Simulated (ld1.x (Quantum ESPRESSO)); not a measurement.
**oxygen PAW: all-electron and pseudo phase curves**

```json
{
  "Element": "oxygen",
  "Generator": "ld1.x (Quantum ESPRESSO) 7.5",
  "Type": "PAW",
  "Functional": "PBE",
  "Relativity": "fully relativistic",
  "Frozen core": "[He]",
  "Valence charge": "6",
  "Reference configuration": "2s2 2p4",
  "Partial waves": "2s (bound): rcut 0.65, rcutus 0.70 bohr; 2s channel at 0.8 Ry: rcut 0.65, rcutus 0.70 bohr; 2p (bound): rcut 1.95, rcutus 2.50 bohr; 2p channel at 1.15 Ry: rcut 1.95, rcutus 2.50 bohr; 3d channel at 0.4 Ry: rcut 1.75, rcutus 2.25 bohr",
  "Local potential": "all-electron potential smoothed inside 1.65 bohr (lloc = -1)",
  "Core correction": "a·sin(br)/r model core, default radius (ld1.x builds one for every PAW set, though the input has nlcc=.false.)",
  "Augmentation charge": "PSQ, inside the norm-conserving radii"
}
```

Open shells are filled in proportion to 2j + 1 (rel_dist='average').

The phase is arctan(r·u′/u) with u = r·R(r), unwrapped; energies in Ry, scanned from -4 to 5 Ry. A pole is an energy at which the radial function vanishes at the test radius. The pseudo phase is shifted by a multiple of π to meet the all-electron one at the reference energy, and phase errors are pseudo minus all-electron; the curves can meet again beyond the range given. Levels narrower than the energy grid can be missing from the lists of poles.

| channel | radius (bohr) | reference energy (Ry) | poles, all-electron | poles, pseudo | unbroken range about the reference energy with phases within 0.05 rad | phase error 1 Ry above the reference energy (rad) |
| --- | --- | --- | --- | --- | --- | --- |
| s | 2.69 | -1.76 | -1.68, 3.40 | -1.68, 3.40 | the whole range | +0.000 |
| p1/2 | 2.69 | -0.67 | -0.51, 3.70 | -0.51, 3.49 | below 4.3 | -0.002 |
| p3/2 | 2.69 | -0.66 | -0.51, 3.71 | -0.51, 3.49 | below 4.3 | -0.002 |
| d3/2 | 2.69 | 0.40 | 3.10 | 3.14 | below 4.7 | +0.003 |
| d5/2 | 2.69 | 0.40 | 3.10 | 3.14 | below 4.7 | +0.003 |

The ghost test of this file was not conclusive.

Phases in the d5/2 channel:

| E (Ry) | all-electron | pseudo |
| --- | --- | --- |
| -4.00 | 1.398 | 1.398 |
| -3.52 | 1.388 | 1.388 |
| -3.04 | 1.377 | 1.377 |
| -2.56 | 1.363 | 1.363 |
| -2.08 | 1.346 | 1.346 |
| -1.60 | 1.325 | 1.325 |
| -1.12 | 1.296 | 1.296 |
| -0.64 | 1.254 | 1.254 |
| -0.16 | 1.190 | 1.190 |
| 0.32 | 1.075 | 1.075 |
| 0.80 | 0.808 | 0.809 |
| 1.28 | -0.008 | -0.006 |
| 1.76 | -1.004 | -1.000 |
| 2.24 | -1.350 | -1.346 |
| 2.72 | -1.497 | -1.492 |
| 3.20 | -1.587 | -1.580 |
| 3.68 | -1.661 | -1.651 |
| 4.16 | -1.743 | -1.723 |
| 4.64 | -1.869 | -1.821 |

Run time: the calculation behind this took 2 s on one thread (processor not recorded).
